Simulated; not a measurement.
Reactions of C$_{3}$H$_{5}$FS (`C=C(F)CS`).

Isolated molecules relaxed with PBE0-D4/def2-TZVP; ΔE leaves out vibrations. CCSD(T)/CBS adds triple-zeta CCSD(T) − MP2 to the extrapolated MP2 energy (def2 sets, frozen cores). This one scheme is used for every species. Functionals use def2-TZVPP. For Br outer-core shells are correlated without core-valence functions, which leaves a few kJ/mol of doubt a bond. Scalar relativity is left out up to krypton. One conformer a species, not always the lowest.

```tsv
reaction	B2PLYP (kcal/mol)	r2SCAN-D4 (kcal/mol)	PBE0-D4 (kcal/mol)	CCSD(T)/CBS(def2) (kcal/mol)
`C=C(F)CS` + HBr → `C=C(F)Br` + CH₃SH	8.8	8.7	9.2	10.1
`C=C(F)CS` + HCl → `C=C(F)CCl` + H₂S	3.4	3.7	4.0	4.0
`C=C(F)CS` + ethanol → `C=C(F)C(C)O` + CH₃SH	-1.6	-2.3	-1.9	-2.1
`C=C(F)CS` + CH₃NH₂ → `CNCS` + `C=CF`	10.1	10.8	10.5	10.3
`C=C(F)CS` + `C=O` → `O=CCS` + `C=CF`	-3.2	-4.1	-3.7	-2.7
```

Largest T1 diagnostic: 0.015, for `C=O`.

Wall times of runs on species here: PBE0-D4/def2-TZVP vibrational analysis (12 runs), 1.5 s to 6.2 min each. They ran on 2 to 4 threads of various AMD EPYC and Intel Xeon processors (where recorded). Some shared hosts; development build.
